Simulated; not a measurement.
Tuning the range parameter of LC-ωPBE so that −HOMO meets the ionisation energy; basis def2-SVP. System: trans-Si(OMe2)2Cl4 (C₄H₁₂Cl₄O₂Si). The state is a singlet with charge 0. Geometry: r2SCAN-D4/def2-SVP. The ionised state is a doublet.

Geometry of the singlet:

```tsv
atom	x (Å)	y (Å)	z (Å)
Si1	-0.044	-0.009	-0.067
O2	-0.886	-1.633	0.686
C3	-1.202	-1.768	2.084
C4	-0.884	-2.897	-0.004
H5	-1.283	-0.760	2.502
H6	-0.403	-2.331	2.590
H7	-2.165	-2.293	2.162
H8	-0.068	-3.526	0.383
H9	-1.862	-3.372	0.161
H10	-0.736	-2.690	-1.068
O11	0.769	1.608	-0.862
C12	2.145	1.973	-0.647
C13	-0.019	2.700	-1.372
H14	2.684	1.067	-0.356
H15	2.205	2.729	0.151
H16	2.541	2.366	-1.595
H17	-0.078	3.496	-0.615
H18	0.466	3.064	-2.291
H19	-1.015	2.310	-1.597
Cl20	1.555	-1.202	-0.933
Cl21	-1.633	1.186	0.816
Cl22	1.142	0.249	1.743
Cl23	-1.227	-0.267	-1.870
```

| ω (1/bohr) | HOMO (eV) | LUMO (eV) | vertical IE (eV) | HOMO + IE (eV) |
| --- | --- | --- | --- | --- |
| 0.1 | -7.05 | 0.25 | 8.35 | 1.30 |
| 0.15 | -7.69 | 0.79 | 8.56 | 0.86 |
| 0.2 | -8.26 | 1.21 | 8.82 | 0.57 |
| 0.3 | -9.16 | 1.82 | 9.35 | 0.20 |

Task: Where does the tuning condition hold?

Result: Not within the range that was run.

Run times: 8 timed runs behind this (inputs of 23 atoms) needed 2.3 to 4 s of wall time each (median 3.5 s), on one NVIDIA H100 GPU, with 2 threads of AMD EPYC 7R13. The hosts and some GPUs were shared, so the times are rough. The program was a development build.
